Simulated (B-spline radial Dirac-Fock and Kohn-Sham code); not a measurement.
Scattering functions of Hs⁶⁶⁺

System: the Hs⁶⁶⁺ ion, configuration 1s2 2s2 2p6 3s2 3p6 3d10 4s2 4p6 4d6 (predicted ground configuration).

Input file task.json (cfg lists n, l and occupation; rrms is the nuclear radius in fm):

```json
{"items": [{
  "Z": 108,
  "q": 66,
  "cfg": [[1, 0, 2], [2, 0, 2], [2, 1, 6], [3, 0, 2], [3, 1, 6], [3, 2, 10], [4, 0, 2], [4, 1, 6], [4, 2, 6]],
  "A": 269,
  "rrms": 5.9666,
  "do": ["scatter"],
  "s": [0.0, 0.09, 0.11, 0.13, 0.16, 0.19, 0.23, 0.28, 0.34, 0.42, 0.5, 0.61, 0.74, 0.89, 1.08, 1.31, 1.58, 1.91, 2.32, 2.8, 3.39, 4.11, 4.97],
  "pz": [0, 0.1, 0.15, 0.21, 0.31, 0.44, 0.64, 0.93, 1.4, 2.0, 2.9, 4.1, 6.0, 8.7, 13.0, 18.0, 27.0, 39.0, 56.0, 82.0, 120.0],
  "hv_scatter": [1000, 2000, 5000, 8047.8, 10000, 17479.3, 20000, 500000]
}]}
```

Launch: `python xray_run.py task.json out`

These are calculated numbers from a radial atomic solver; the model is Dirac-Fock orbitals of the configuration average with a finite nucleus. f₀ is the Fourier transform of the spherical electron density, S the Waller-Hartree incoherent function, and s = sin θ/λ. The electron scattering factor follows from the Mott-Bethe formula f_e = 0.023934 Å⁻¹·(Z − f₀)/s².

```csv
s (Å⁻¹),f₀,S,f_e (Å)
0,42.000,0.000,–
0.09,41.926,0.065,195.237
0.11,41.889,0.097,130.769
0.13,41.845,0.136,93.689
0.16,41.766,0.205,61.924
0.19,41.670,0.288,43.976
0.23,41.518,0.421,30.079
0.28,41.289,0.619,20.365
0.34,40.959,0.903,13.880
0.42,40.428,1.354,9.168
0.5,39.802,1.879,6.529
0.61,38.797,2.704,4.451
0.74,37.427,3.797,3.085
0.89,35.656,5.162,2.186
1.08,33.221,6.960,1.534
1.31,30.172,9.120,1.085
1.58,26.712,11.520,0.779
1.91,22.977,14.205,0.558
2.32,19.331,17.185,0.394
2.8,16.325,20.191,0.280
3.39,13.779,23.167,0.196
4.11,11.362,25.950,0.137
4.97,8.930,28.563,0.096
```

f₀ starts at the number of electrons, 42, and has fallen to half at s ≈ 2.13 Å⁻¹. The sum of ⟨r²⟩ over the electrons is 1.247 bohr². For an ion f_e diverges as s goes to zero, because of the net charge.
